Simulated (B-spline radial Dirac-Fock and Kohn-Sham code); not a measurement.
# Run log: Pu²⁺

ΔSCF core binding energies without Breit or QED terms, calculated with a radial atomic solver. Keys: rel is the Hamiltonian (dirac, or spin-free x2c and nr, where L3 and M5 stand for the whole 2p and 3d shells), method is hf or an exchange,correlation pair (spin-unpolarised, also for the hole states), nuc the nuclear model, radius_factor scales its radius, rmax is the box in bohr, h the logarithmic mesh step, order the B-spline order, points the quadrature points per cell, c_factor scales the speed of light, and damp, ndamp, maxit and tol steer the iteration. The run stops when the commutator error falls below 10·tol·max(1, Z/10), or the numerical noise floor, and the energy has settled to about 1e-8 Ha; the virial ratio is −V/T.

Input (task.json):

```json
{"items": [{"Z": 94, "q": 2, "cfg": [[1, 0, 2], [2, 0, 2], [2, 1, 6], [3, 0, 2], [3, 1, 6], [3, 2, 10], [4, 0, 2], [4, 1, 6], [4, 2, 10], [4, 3, 14], [5, 0, 2], [5, 1, 6], [5, 2, 10], [5, 3, 6], [6, 0, 2], [6, 1, 6]], "A": 244, "rrms": 5.8948, "do": "settings", "holes": ["K", "L3", "M5"],
  "settings": [{"rel": "dirac", "method": "hf", "nuc": "fermi", "radius_factor": 1.0, "rmax": 30.0, "h": 0.5, "order": 8, "points": 10, "c_factor": 1.0, "maxit": 60, "damp": 0.5, "ndamp": 3, "tol": 1e-06}]}]}
```

Command: `python xray2_run.py task.json out`

Ground-state iterations:

```
iter   energy (Ha)        error
   1   -29639.11571959  5.72e+00
   2   -29648.69172074  9.88e-01
   3   -29653.04953933  2.74e-01
   4   -29653.46557595  6.57e-02
   5   -29653.50832883  3.33e-02
   6   -29653.51683465  1.59e-02
   7   -29653.51821567  3.22e-03
   8   -29653.51833540  1.52e-03
   9   -29653.51834693  1.16e-04
  10   -29653.51834702  2.30e-05
```

The ground state converged in 10 iterations, with total energy -29653.51835 Ha, virial ratio 1.80880 and highest orbital energy -20.31 eV. ΔSCF binding energies: K (1s) 122595.4 eV, L3 (2p3/2) 18138.6 eV, M5 (3d5/2) 3805.3 eV.
